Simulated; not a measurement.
Reaction (redistribution): `CO[SiH2]OC` + `[CH3][AlH][SiH2]S[SiH3]` → `CO[SiH2][AlH][CH3]` + `CO[SiH2]S[SiH3]`

Program: an electronic-structure code. Geometries: PBE0-D4/def2-TZVP. ΔE: electronic, gas phase. CCSD(T)/CBS adds triple-zeta CCSD(T) − MP2 to the extrapolated MP2 energy (def2 sets, frozen cores). One conformer a species, not always the lowest. Close contacts that the SMILES don't draw, and that count in the energies: H···Al 1.98 Å in `[CH3][AlH][SiH2]S[SiH3]`.

```json
{"species": "`CO[SiH2]OC`", "HF/def2-TZVPP energy (Eh)": "-519.23637"}
{"species": "`[CH3][AlH][SiH2]S[SiH3]`", "HF/def2-TZVPP energy (Eh)": "-1260.52277"}
{"species": "`CO[SiH2][AlH][CH3]`", "HF/def2-TZVPP energy (Eh)": "-686.79141"}
{"species": "`CO[SiH2]S[SiH3]`", "HF/def2-TZVPP energy (Eh)": "-1092.95781"}
```

(1) Work out ΔE.

Largest T1 diagnostic among the species: 0.012.

Answers

(1) ΔE = (-686.79141) + (-1092.95781) − (-519.23637) − (-1260.52277) = 0.00992 Eh = +26.0 kJ/mol. CCSD(T)/CBS gives +44.7 kJ/mol.

The D4 term adds +4.3 kJ/mol with B3LYP and +2.1 kJ/mol with PBE0; it sums over pairs of atoms, weighted by their polarisabilities, and B3LYP, whose exchange is more repulsive, gets the larger term. In def2-TZVPP, CCSD(T) changes the Hartree–Fock value by +18.9 kJ/mol (the triples alone add +3.2 kJ/mol) and MP2 changes it by +20.5 kJ/mol.

B3LYP here is the variant with VWN-RPA as its local correlation; programs differ in this.

Wall-clock times of runs on species here (13 to 14 atoms): PBE0-D4/def2-TZVPP single point (4 runs), 3.3 to 5 s each; PBE0-D4/def2-TZVP relaxation (4 runs), 46 to 81 s each; PBE0-D4/def2-TZVP vibrational analysis (3 runs), 3.4 to 3.8 min each; CCSD(T)/def2-TZVPP single point (4 runs), 2.5 to 17 min each. They ran on 4 threads of various Arm Neoverse and Intel Xeon processors (where recorded). Some hosts were shared with other jobs. The program was a development build.
